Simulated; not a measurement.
Values are calculated unless marked as measured or tabulated.
Initial-state core-level shifts of the protactinium ion Pa+ when its valence configuration changes from [Rn] 5f2 7s2. Level of theory: Dirac Kohn-Sham, PBE, spin-unpolarised, spherical densities, point nucleus; open shells are shared between the two j in proportion to 2j + 1 (a radial shooting solver on a logarithmic mesh with Libxc functionals). Shifts are changes of the shell-averaged eigenvalues in eV (positive: less bound).

valence,2s,4f,5d,6s
5f2 7p2,-2.505,-2.495,-2.483,-2.493
5f1.5 7s2 7p0.5,-3.643,-3.779,-3.544,-2.803
5f1 7s2 7p1,-7.527,-7.811,-7.277,-5.680
5f4,+8.108,+8.510,+8.096,+6.329
5f2 6d2,+2.515,+2.465,+2.503,+2.535
5f3 7s1,+4.997,+5.233,+4.938,+3.811
5f1 6d1 7s2,-4.611,-4.931,-4.427,-2.916
5f2 6d1 7p1,+0.072,+0.048,+0.066,+0.056
5f2.5 7s1.5,+2.688,+2.814,+2.640,+2.015

Time and hardware: 10 timed runs behind this took 0.2 to 0.26 s of wall time each (median 0.22 s), on one thread (processor not recorded).
